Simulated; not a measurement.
A made-up structure of CH4F2Si, singlet:

```xyz
8
angstrom
F 0.9268 -0.9839 1.7559
C -0.8915 0.0681 -0.3547
F 1.9596 -0.6800 -0.7805
Si 0.8885 0.0062 0.3623
H 1.4211 1.2700 0.7306
H -1.5280 0.4882 0.3815
H -1.1886 -0.9205 -0.5955
H -0.8769 0.6821 -1.2187
```

It is relaxed with PBE-D4/def2-SVP and then PBE0-D4/def2-TZVP. Atoms count as bonded within 1.22 times the sum of their covalent radii (H–H: 0.88 Å). The end point is not checked to be a true minimum.

(1) Does its bonding change? (Judge from chemistry; the calculation decides.)

Answers

(1) The calculation gives: No: no bond forms or breaks.

Where it ends: The first stage lowers the energy by 0.40 eV in 4 steps. It ends as CH₄F₂Si ([CH3][SiH]([F])[F]):
F1  (0.905, -0.950, 1.642)
C2  (-0.827, 0.055, -0.330)
F3  (1.862, -0.667, -0.709)
Si4  (0.878, -0.013, 0.356)
H5  (1.445, 1.294, 0.744)
H6  (-1.519, 0.480, 0.401)
H7  (-1.178, -0.946, -0.594)
H8  (-0.855, 0.677, -1.228)
(Å)

Labels in which every atom is bracketed show which atoms are joined, not bond orders.

For scale, one of the runs: PBE0-D4/def2-TZVP relaxation, 154 basis functions, launched by `dft run in.yaml --threads 2 --pin off --events-out ev --progress --plain --max-ram 4352MiB`. Hardware: 2 CPU threads of an Arm Neoverse V2, shared host. Wall time about 17 s.
